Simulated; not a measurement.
C2H10N2Si can be A, `CN(C)N[SiH3]`, or B, `CC(N)[SiH2]N`.

Calculated with an electronic-structure code (gas phase, PBE0-D4/def2-TZVP geometries, no zero-point term in ΔE). CCSD(T)/CBS adds triple-zeta CCSD(T) − MP2 to the extrapolated MP2 energy (def2 sets, frozen cores). DFT in def2-TZVPP. B3LYP here is the variant with VWN-RPA as its local correlation; programs differ in this. One conformer a species, not always the lowest.

Problem. Which isomer does CCSD(T)/CBS put lower? Give the gap. (Estimate.)

Solution. Computed: B, by 168.7 kJ/mol.

Problem. Give E(B) − E(A) in kJ/mol with ωB97M-V, r2SCAN-D4, B3LYP, PBE-D4, PBE0-D4, MP2/def2-TZVPP, CCSD/def2-TZVPP. (Estimate.)

Solution. Computed: ωB97M-V -164.9, r2SCAN-D4 -162.8, B3LYP -154.4, PBE-D4 -156.2, PBE0-D4 -161.2, MP2/def2-TZVPP -171.0, CCSD/def2-TZVPP -163.7. None reverses the order clearly.

Largest T1 diagnostic: 0.010.

In def2-TZVPP, CCSD(T) changes the Hartree–Fock value by −8.8 kJ/mol (the triples alone add +0.4 kJ/mol) and MP2 changes it by −16.5 kJ/mol. From PBE to PBE0 (25 % exact exchange), in def2-TZVPP and without D4, E(B) − E(A) moves by −5.0 kJ/mol.

Wall-clock times of runs on species here (15 atoms): PBE-D4/def2-TZVPP single point (2 runs), 2.8 to 3.3 s each; CCSD(T)/def2-TZVPP single point (2 runs), 12 to 15 min each. They ran on 4 threads of Arm Neoverse V1 or Arm Neoverse V2. The hosts were shared, so the times are rough. The program was a development build.
